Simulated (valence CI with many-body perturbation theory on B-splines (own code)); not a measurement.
**Fm60+: key properties**

Computed by configuration interaction combined with many-body perturbation theory (CI+MBPT): four valence electrons over a frozen Dirac-Fock core [Kr], a basis of 7 s, 7 p, 8 d, 6 f, 4 g, 1 h functions for each j, with the one-electron correlation potential Σ1, the two-electron term Σ2, the three-electron term Σ3, Breit, model QED; selected CI, second order for the rest, scaled by the run's own slope (own B-spline code, finite nucleus).

No measured spectrum was set against this ion. As an estimate, large intervals hold to a few tenths of a per cent, small ones and those within an open d or f shell to about a per cent. Excitations out of the core, of the other parity, are not computed and may begin above about 210 eV (a cautious bound); beyond it only levels of the ground parity were kept, without lifetimes.

Levels are named by their leading jj configuration (3d3/2^4 stands for four electrons in 3d with j = 3/2), which in mixed levels can hold well under half, so a name can repeat and another be missing.

Rates and lifetimes use the calculated energies. Strong lines usually hold to 10 to 20 %, long lifetimes can be off by a factor of two.

(1) What is the ground level?

(2) What is the ionisation energy?

(3) How well does LS coupling describe the low levels?

## Answers

(1) (4d3/2^4) J=0, composition 62 % 4d⁴ ³P + 22 % 4d⁴ ⁵D + 16 % 4d⁴ ¹S.

(2) 3988.2 eV; NIST lists 3986 ± 10 eV (theoretical).

(3) Among the lowest 20 levels the leading LS term, summed over configurations, holds 49 % on average. For single configurations the figures are 49 % in LS and 99 % in jj coupling. Terms mix most in the J = 2 level at 754.92 × 10³ cm⁻¹, where the leading one holds 23 %.

Timing: the calculation behind this needed 69 s (wall time) on one thread of Intel Xeon at 2.3 GHz. The host was shared with other jobs.
